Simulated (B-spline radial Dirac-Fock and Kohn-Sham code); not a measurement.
Elastic scattering of 1.71 keV positrons by the Lv atom

Level of theory: relativistic (Dirac) partial waves in the static field of the Dirac-Fock atom, without polarisation or absorption potentials; a radial atomic solver.

| θ (°) | dσ/dΩ (a₀²/sr) |
| --- | --- |
| 0 | 296 |
| 0.5 | 292 |
| 1 | 278 |
| 2 | 233 |
| 4 | 128 |
| 8 | 30.6 |
| 12 | 9.58 |
| 16 | 4.24 |
| 24 | 1.46 |
| 32 | 0.678 |
| 45 | 0.271 |
| 60 | 0.127 |
| 75 | 0.0722 |
| 90 | 0.0468 |
| 105 | 0.0334 |
| 120 | 0.0257 |
| 135 | 0.0212 |
| 150 | 0.0185 |
| 165 | 0.0171 |
| 180 | 0.0166 |

The total elastic cross section is 9.96 a₀², the first transport cross section 0.731 a₀² and the second, weighted with (3/2) sin²θ, 1.37 a₀². The mean deflection is ⟨1 − cos θ⟩ = 0.0734, and 1.7 % of the collisions scatter beyond 90°.

Phase shifts modulo π (rad) for κ = −1 to −5: 0.819, -1.087, -0.144, 0.567, 1.103.

Values without a named source are computed, but for edge energies of neutral atoms, which are taken from tables.
